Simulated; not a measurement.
Question: Charge is removed step by step from the 5s down level of the antimony ion Sb+, starting from [Kr] 4d10 5s(up 1, down 1) 5p2. Calculated with a radial shooting solver on a logarithmic mesh with Libxc functionals: scalar-relativistic Kohn-Sham, r2SCAN, spin-polarised, spherical densities, finite nucleus; open shells are filled with parallel spins first (spin-orbit coupling, left out, can overturn this in heavy ions); meta-GGA in the generalised Kohn-Sham scheme; Fermi nuclear charge, rms radius 4.6802 fm. At the starting occupation the eigenvalue is -19.785 eV. Estimate the energy to remove one whole electron from this level, the eigenvalue at the end, and how far E(n) bends from a straight line.

Answer: Delta-SCF 23.608 eV; final eigenvalue -27.443 eV; the deviation from the straight line is -0.955 eV at 0.5 electron removed, the largest on the grid computed. Slater's transition state (half an electron removed) gives 23.618 eV. Integrating minus the eigenvalue over the occupation (Janak's theorem) gives 23.614 eV. In this scalar-relativistic scheme the density is built from large components alone, so the theorem holds only approximately. The mean slope of the eigenvalue, de/dn, is 7.66 eV per electron.

Time and hardware: 9 timed runs behind this took 0.25 to 0.28 s of wall time each (median 0.26 s), on one thread (processor not recorded).
